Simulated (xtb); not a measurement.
C$_{4}$H$_{11}$O$_{2}$, charge +1, singlet, geometry from GFN2-xTB, atoms displaced at random by about 0.06 Å a coordinate; GFN2-xTB in xtb.

This input is right and runs as meant.

Input for xtb:
```
$ xtb mol.xyz --gfn 2 --chrg 1 --uhf 0 --ohess --json

# file mol.xyz
17

C     -2.12618998    -0.97665679    -0.22072052
O     -0.98542442    -0.60975708     0.60808267
C     -0.74075288     0.78075233     0.43232072
C      0.27731303     1.01993357    -0.58971438
O      1.68515528     0.73657586    -0.14658644
C      1.91509123    -0.73973680     0.04402534
H     -3.06441577    -0.55562361     0.14063185
H     -2.26030687    -2.18449040     0.15834709
H     -2.00941212    -0.94893823    -1.28022023
H     -0.30973919     1.12766459     1.38534804
H     -1.67972362     1.36686018     0.16651942
H      0.39426459     2.14089098    -0.97413338
H      0.19374065     0.41903782    -1.59659709
H      2.42751566     1.11137248    -0.64910270
H      2.72943621    -0.64971408     0.60232979
H      1.06387313    -1.10240638     0.70889106
H      1.97959020    -1.27372331    -0.91096858
```

It converges to -21.81899 Eh.

Edit:
```diff
-$ xtb mol.xyz --gfn 2 --chrg 1 --uhf 0 --ohess --json
+$ xtb mol.xyz --gfn 3 --chrg 1 --uhf 0 --ohess --json
```

What happens when this is run?

--gfn 3 names no method. The program accepts it and gives the same energy as the correct input, -21.81899 Eh, so here the slip does no harm.

Edit:
```diff
-$ xtb mol.xyz --gfn 2 --chrg 1 --uhf 0 --ohess --json
+$ xtb mol.xyz --gfn 2 --chrg 1 --uhf 0 --ohess --gnf2 --json
```

Predict the outcome of the edited job.

An option is misspelt. The program ignores the option; the run is otherwise unchanged.

Edit:
```diff
-$ xtb mol.xyz --gfn 2 --chrg 1 --uhf 0 --ohess --json
+$ xtb mol.xyz --gfn 2 --chrg 1 --uhf 0 --ohess --alpb waetr --json
```

What does the program do after this edit?

The solvent name is misspelt. The program stops before any SCF cycle: `-1- solv_model_loadInternalParam: solvent: 'waetr' is not parametrized`.
